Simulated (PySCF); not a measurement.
Compound: C₄H₉ClSi.
Structure used (PBE0-D3(BJ)/def2-SVP), in Å, numbered top down from 1:
```
atom  x, y, z in Å
Si1   -1.0513   -0.0607    0.1697
C2     0.5900    0.8477   -0.0313
C3     1.6730    0.4948    1.0244
C4     2.2853   -0.4572   -0.0059
Cl5    4.0610   -0.5377   -0.1139
C6     1.5333    0.2715   -1.1221
H7    -0.8096   -1.5320    0.3107
H8    -1.9194    0.1640   -1.0270
H9    -1.7666    0.4206    1.3916
H10    0.3744    1.9238   -0.1291
H11    2.3434    1.3460    1.2134
H12    1.3676    0.0631    1.9901
H13    1.9341   -1.4899    0.1243
H14    1.1124   -0.3448   -1.9316
H15    2.1625    1.0568   -1.5661
```

Level: CAM-B3LYP/def2-SVPD in PySCF, non-relativistic, on one gas-phase PBE0-D3(BJ)/def2-SVP geometry that isn't relaxed in the solvent. The solvent is an IEF-PCM continuum (Bondi radii, 1.10 Å for H, scaled by 1.2), and excitations are vertical TDDFT with non-equilibrium linear response and a frozen core. The model holds no explicit solvent molecules, cavitation or dispersion.

```json
{"run": "gas", "E − E(gas) (kcal/mol)": "0.00", "HOMO (eV)": "-9.60", "HOMO–LUMO gap (eV)": "10.58", "dipole (D)": "1.78", "lowest singlet (eV)": "7.33", "static polarisability (au)": "87.6"}
{"run": "P", "E − E(gas) (kcal/mol)": "-2.80", "HOMO (eV)": "-9.54", "HOMO–LUMO gap (eV)": "10.80", "dipole (D)": "2.29", "lowest singlet (eV)": "7.39", "static polarisability (au)": "117.6"}
{"run": "Q", "E − E(gas) (kcal/mol)": "-1.35", "HOMO (eV)": "-9.57", "HOMO–LUMO gap (eV)": "10.70", "dipole (D)": "2.03", "lowest singlet (eV)": "7.36", "static polarisability (au)": "100.0"}
```

Task: The runs were made in acetone and benzene. Which run belongs to which solvent?

Result: P = acetone, Q = benzene. The dielectric constants are 2.271 (benzene), 20.49 (acetone), and the energy falls further as ε rises. The optical constants n² used for the excitations are 2.25, 1.85 in the same order. In this model the ground state sees the solvent through ε alone.

Task: How constant is the ratio of the lowering to (ε − 1)/(2ε + 1)?

Result: 
```
solvent  (ε − 1)/(2ε + 1)  E − E(gas) (kcal/mol)  ratio (kcal/mol)  polarisation term (kcal/mol)
benzene             0.229                  -1.35              -5.9                         -1.45
acetone             0.464                  -2.80              -6.0                         -3.27
```

The ratio changes by +2.5 % in size from benzene to acetone. The polarisation term is half the interaction of the solute with the induced surface charges.

Cost: 3 timed runs behind this (TDDFT CAM-B3LYP/def2-SVPD; inputs of 15 atoms) needed 78 to 96 s of wall time each, on one thread (processor not recorded).
